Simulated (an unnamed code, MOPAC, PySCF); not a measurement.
Isomers of CH7GeN: 1 is [CH3][GeH2][NH2], 2 is [NH]([GeH3])C; one conformer of each (the lowest of an xTB search), B3LYP-D3(BJ)/def2-TZVP minima.
Isomer 1 (charge 0, multiplicity 1):
| atom | x (Å) | y (Å) | z (Å) |
|---|---|---|---|
| C | -1.4568 | 0.2002 | 0.1939 |
| Ge | 0.2591 | -0.4295 | -0.5080 |
| N | 1.5790 | 0.1847 | 0.6471 |
| H | -2.2794 | -0.1607 | -0.4234 |
| H | -1.4820 | 1.2903 | 0.1999 |
| H | -1.5906 | -0.1591 | 1.2134 |
| H | 0.3678 | -1.9665 | -0.4875 |
| H | 0.4362 | 0.0591 | -1.9710 |
| H | 1.6729 | 1.1925 | 0.6633 |
| H | 2.4939 | -0.2109 | 0.4722 |
Isomer 2 (charge 0, multiplicity 1, Z-matrix in Å and degrees):
```
N
H 1 1.0111
C 1 1.4592 2 111.58
H 3 1.0924 1 109.40 2 172.65
H 3 1.0926 4 107.12 1 119.28
H 3 1.0992 4 107.50 5 115.75
Ge 1 1.8498 2 112.60 3 -135.71
H 7 1.5368 1 107.06 2 -44.45
H 7 1.5384 8 111.54 1 116.64
H 7 1.5509 8 109.68 9 120.12
```

No zero-point or thermal terms.

Correlated levels freeze the cores. Filled d and f shells under p-block atoms count as core. CBS(a, b) extrapolates the correlation energy as X⁻³ and adds the Hartree–Fock energy of set b. Rows in 6-31G*, LANL2DZ, STO-3G carry no dispersion term and start afresh at each structure (6-31G* with six Cartesian d functions); the Pople sets are all-electron and without relativity. MP2/6-31G* freezes PySCF's default core, which leaves 3d correlated. LANL2DZ brings its own core potentials from Na on. The state reached by AM1, PM3, PM7 isn't checked; PM7 holds dispersion and hydrogen-bond terms.

The values were computed with the unnamed code; MOPAC for AM1, PM3, PM7 (differences of heats of formation); PySCF for 6-31G* rows, LANL2DZ rows, STO-3G rows, the dispersion terms.

Other levels give for the electronic energy of isomer 2 less that of isomer 1: PBE/def2-TZVPP 71.8; B3LYP/def2-TZVPP 71.2; B3LYP-D3(BJ)/def2-TZVPP 71.0; wB97M-V/def2-TZVPP 74.6; MP2/CBS(cc-pVTZ, cc-pVQZ) + ΔCCSD(T)/cc-pVTZ 76.7 kJ/mol.

**Question.** What do these common cheap choices give for the same quantity: AM1, PM3, PM7, HF/STO-3G, B3LYP/6-31G*, B3LYP/LANL2DZ, M06-2X/6-31G*, MP2/6-31G*?

**Answer.** AM1 63.3; PM3 62.5; PM7 41.5; HF/STO-3G 46.1; B3LYP/6-31G* 54.1; B3LYP/LANL2DZ 81.1; M06-2X/6-31G* 60.8; MP2/6-31G* 62.6 kJ/mol. They span 41.5 to 81.1 kJ/mol.
